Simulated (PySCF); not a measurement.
NQR parameters of TaCp2Me(CH2) (SMILES [CH2]=[Ta+2]12345678([CH3])(<-[cH]9[cH]->1[cH]->2[cH-]->3[cH]->49)<-[cH]1[cH]->5[cH]->6[cH-]->7[cH]->81)

Geometry:
```json
{"atom": "Ta1", "x (Å)": "0.056", "y (Å)": "-0.136", "z (Å)": "-0.003"}
{"atom": "C2", "x (Å)": "-1.626", "y (Å)": "-0.680", "z (Å)": "1.529"}
{"atom": "C3", "x (Å)": "-1.471", "y (Å)": "0.727", "z (Å)": "1.578"}
{"atom": "C4", "x (Å)": "-0.180", "y (Å)": "1.006", "z (Å)": "2.054"}
{"atom": "C5", "x (Å)": "0.474", "y (Å)": "-0.226", "z (Å)": "2.287"}
{"atom": "C6", "x (Å)": "-0.431", "y (Å)": "-1.268", "z (Å)": "1.984"}
{"atom": "H7", "x (Å)": "-2.535", "y (Å)": "-1.207", "z (Å)": "1.267"}
{"atom": "H8", "x (Å)": "-2.237", "y (Å)": "1.456", "z (Å)": "1.345"}
{"atom": "H9", "x (Å)": "0.212", "y (Å)": "1.987", "z (Å)": "2.284"}
{"atom": "H10", "x (Å)": "1.452", "y (Å)": "-0.347", "z (Å)": "2.733"}
{"atom": "H11", "x (Å)": "-0.266", "y (Å)": "-2.326", "z (Å)": "2.144"}
{"atom": "C12", "x (Å)": "0.473", "y (Å)": "-0.133", "z (Å)": "-2.295"}
{"atom": "C13", "x (Å)": "-0.180", "y (Å)": "1.088", "z (Å)": "-2.012"}
{"atom": "C14", "x (Å)": "-1.470", "y (Å)": "0.791", "z (Å)": "-1.547"}
{"atom": "C15", "x (Å)": "-1.626", "y (Å)": "-0.616", "z (Å)": "-1.555"}
{"atom": "C16", "x (Å)": "-0.432", "y (Å)": "-1.186", "z (Å)": "-2.034"}
{"atom": "H17", "x (Å)": "1.452", "y (Å)": "-0.236", "z (Å)": "-2.745"}
{"atom": "H18", "x (Å)": "0.212", "y (Å)": "2.078", "z (Å)": "-2.201"}
{"atom": "H19", "x (Å)": "-2.236", "y (Å)": "1.511", "z (Å)": "-1.284"}
{"atom": "H20", "x (Å)": "-2.535", "y (Å)": "-1.154", "z (Å)": "-1.315"}
{"atom": "H21", "x (Å)": "-0.267", "y (Å)": "-2.236", "z (Å)": "-2.237"}
{"atom": "C22", "x (Å)": "1.718", "y (Å)": "1.454", "z (Å)": "0.030"}
{"atom": "H23", "x (Å)": "2.352", "y (Å)": "1.348", "z (Å)": "-0.848"}
{"atom": "H24", "x (Å)": "2.342", "y (Å)": "1.326", "z (Å)": "0.912"}
{"atom": "H25", "x (Å)": "1.298", "y (Å)": "2.459", "z (Å)": "0.040"}
{"atom": "C26", "x (Å)": "1.526", "y (Å)": "-1.529", "z (Å)": "-0.031"}
{"atom": "H27", "x (Å)": "1.962", "y (Å)": "-1.957", "z (Å)": "-0.929"}
{"atom": "H28", "x (Å)": "1.962", "y (Å)": "-1.994", "z (Å)": "0.849"}
```

[PySCF 2.14 with density-fitted X2C routines: field gradients with picture change; PBE0/pcSseg-1 (x2c-TZVPall-2c with s functions decontracted on Ta), 2c X2C, spin–orbit coupling included (SNSO), no solvent, Gaussian nuclear model, GFN1-xTB geometry]

Quadrupole moments (barn): 181Ta 3.17. Density functionals give field gradients at transition metals only roughly, most of all for d10 centres.

Question: Give Vzz, the asymmetry η and eQq/h.

Answer: 
```
nucleus  atoms  Vzz (au)     η  eQq/h (MHz)
  181Ta    Ta1     3.717  0.62       2768.3
```

Question: What do the heavy atoms' gradients become without picture change?

Answer: 
```csv
atoms,with picture change,without
Ta1,3.717,3.605
```

Vzz in au. Without picture change the untransformed operator acts on decoupled orbitals, whose amplitude near the nucleus is too large, though p and d parts of opposite sign can make the total fall.

Timing: the PySCF run behind this (28 atoms in its input) needed 15 min (wall time) on 2 threads of Intel Xeon Platinum 8375C, with a peak memory of 4.1 GiB. The host was shared with other jobs.
